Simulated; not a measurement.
Reactions of BrH₃O₂Sn, SMILES `[OH][SnH]([OH])[Br]`.

Calculated with an electronic-structure code (gas phase, PBE0-D4/def2-TZVP geometries, no zero-point term in ΔE). CBS: MP2 limit from def2 TZ/QZ plus the TZ coupled-cluster correction, frozen cores. This one scheme is used for every species. DFT in def2-TZVPP. Elements past krypton have def2 core potentials. For Br, Sn, W outer-core shells are correlated without core-valence functions, which leaves a few kJ/mol of doubt a bond. Scalar relativity is left out up to krypton. Each species was taken in one conformer, which may not be the lowest. Close contacts that the SMILES don't draw, and that count in the energies: Cl···Al 2.55 Å in `C[O][AlH][CH2]Cl`.

| reaction | B2PLYP (eV) | CCSD/CBS(def2) (eV) | PBE0-D4 (eV) |
| --- | --- | --- | --- |
| `[OH][SnH]([OH])[Br]` → H₂O + `[OH][Sn][Br]` | -0.27 | -0.12 | -0.14 |
| `[OH][SnH]([OH])[Br]` + H₂ → `[OH][SnH2][Br]` + H₂O | 0.11 | 0.07 | 0.03 |
| `[OH][SnH]([OH])[Br]` + `C[SiH]1NP1` → `[CH3][SnH]([OH])[Br]` + `O[SiH]1NP1` | -0.71 | -0.73 | -0.67 |
| `[OH][SnH]([OH])[Br]` + HCl → `[OH][SnH]([OH])[Cl]` + HBr | 0.13 | 0.15 | 0.15 |
| `[OH][SnH]([OH])[Br]` + `CO[SiH](F)[SiH3]` → `[OH][Sn]([OH])([F])[Br]` + `CO[SiH2][SiH3]` | 1.07 | 1.08 | 1.06 |
| `[OH][SnH]([OH])[Br]` + H₂ → `[OH][SnH2][OH]` + HBr | 0.93 | 0.97 | 0.95 |
| `[OH][SnH]([OH])[Br]` + `COCOC=O` → `C[O][SnH]([OH])[Br]` + `O=COCO` | 0.06 | 0.04 | 0.04 |
| `[OH][SnH]([OH])[Br]` + `[OH][W]([OH])([Cl])([Cl])([Cl])[Cl]` → `[OH][SnH]([Cl])[Br]` + `[OH][W]([OH])([OH])([Cl])([Cl])[Cl]` | -0.67 | -0.75 | -0.70 |
| `[OH][SnH]([OH])[Br]` + `CSB(C)O` → `[OH][SnH]([OH])[OH]` + `CSB(C)Br` | 1.17 | 1.16 | 1.20 |
| `[OH][SnH]([OH])[Br]` + `C[O][Al]([OH])[CH2]Cl` → `[OH][Sn]([OH])([OH])[Br]` + `C[O][AlH][CH2]Cl` | 1.21 | 1.20 | 1.18 |

(1) Give the CCSD(T)/CBS values in the same order. (Best estimate.)

Largest T1 diagnostic: 0.023, for `[OH][W]([OH])([Cl])([Cl])([Cl])[Cl]`.

Answers

(1) The program gave: -0.10, 0.12, -0.70, 0.15, 1.06, 1.01, 0.03, -0.68, 1.12, 1.16 eV.

Wall-clock times of runs on species here (2 to 12 atoms): PBE0-D4/def2-TZVPP single point (27 runs), 0.05 to 9.6 s each on 2 to 4 threads, plus one NVIDIA H100 GPU for 3 of the runs; PBE0-D4/def2-TZVP vibrational analysis (23 runs), 0.15 s to 6.4 min each on 2 to 4 threads, plus one NVIDIA H100 GPU for 3 of the runs. They ran on various AMD EPYC, Arm Neoverse and Intel Xeon processors (where recorded). Some hosts and some GPUs were shared, so the times are rough. The program was a development build.
